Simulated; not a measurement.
Numerical settings for neutral darmstadtium, [Rn] 5f14 6d9 7s1. All-electron calculation, Dirac Kohn-Sham, LDA (Slater exchange, Perdew-Wang correlation), spin-unpolarised, spherical densities, point nucleus; open shells fill j = l - 1/2 first. Program: a radial shooting solver on a logarithmic mesh with Libxc functionals. The defaults (mesh step 0.008 in ln r, mesh end at 40 bohr or more with all orbitals vanishing there, Anderson mixing 0.5 over 9 steps, residual threshold near 1e-9 with the energy settled to 1e-9 hartree or 1e-11 of itself, here a cap of 69 iterations) give E = -45172.383 hartree and 6d5/2 at -5.021 eV in 15 iterations. Times are rough (one thread of a shared host). Changes against that run (0 stands for a change within the tolerance of the run):

[
 {"setting": "mesh step in ln r 0.05", "iterations": "15", "converged": "yes", "E (mhartree)": "+1.16", "e(6d5/2) (meV)": "-0.0332", "CPU (s)": "0.04"},
 {"setting": "mesh step in ln r 0.03", "iterations": "15", "converged": "yes", "E (mhartree)": "+0.0537", "e(6d5/2) (meV)": "0", "CPU (s)": "0.05"},
 {"setting": "mesh step in ln r 0.012", "iterations": "15", "converged": "yes", "E (mhartree)": "0", "e(6d5/2) (meV)": "0", "CPU (s)": "0.12"},
 {"setting": "mesh end (bohr) 8", "iterations": "15", "converged": "yes", "E (mhartree)": "+1.29", "e(6d5/2) (meV)": "+76.1", "CPU (s)": "0.17"},
 {"setting": "mesh end (bohr) 1", "iterations": "14", "converged": "level above zero", "E (mhartree)": "+5.04e+05", "e(6d5/2) (meV)": "+9.55e+05", "CPU (s)": "0.13"},
 {"setting": "residual threshold 1e-16", "iterations": "69", "converged": "no", "E (mhartree)": "0", "e(6d5/2) (meV)": "0", "CPU (s)": "0.4"},
 {"setting": "residual threshold 1e-13", "iterations": "24", "converged": "yes", "E (mhartree)": "0", "e(6d5/2) (meV)": "0", "CPU (s)": "0.23"},
 {"setting": "mixing 0.05", "iterations": "28", "converged": "yes", "E (mhartree)": "0", "e(6d5/2) (meV)": "0", "CPU (s)": "0.33"},
 {"setting": "linear mixing, mixing 0.5", "iterations": "30", "converged": "yes", "E (mhartree)": "0", "e(6d5/2) (meV)": "0", "CPU (s)": "0.28"},
 {"setting": "linear mixing, mixing 1", "iterations": "69", "converged": "no", "E (mhartree)": "+3.61e+05", "e(6d5/2) (meV)": "-1.01e+06", "CPU (s)": "3.5"},
 {"setting": "mixing history 2", "iterations": "23", "converged": "yes", "E (mhartree)": "0", "e(6d5/2) (meV)": "0", "CPU (s)": "0.24"},
 {"setting": "iteration cap 8", "iterations": "8", "converged": "no", "E (mhartree)": "0", "e(6d5/2) (meV)": "+6.3", "CPU (s)": "0.11"}
]

Settled on a wrong energy, with an occupied level pushed above zero by the early mesh end: mesh end (bohr) 1 (+504 hartree). Apart from these: settings that end as converged yet miss the energy by more than 1 mhartree: mesh step in ln r 0.05 (+0.00116 hartree); mesh end (bohr) 8 (+0.00129 hartree). A mesh that ends early acts as a hard wall.

Hardware for the timed runs behind this: one thread of Intel Xeon 6975P-C. The machines were shared with other jobs.
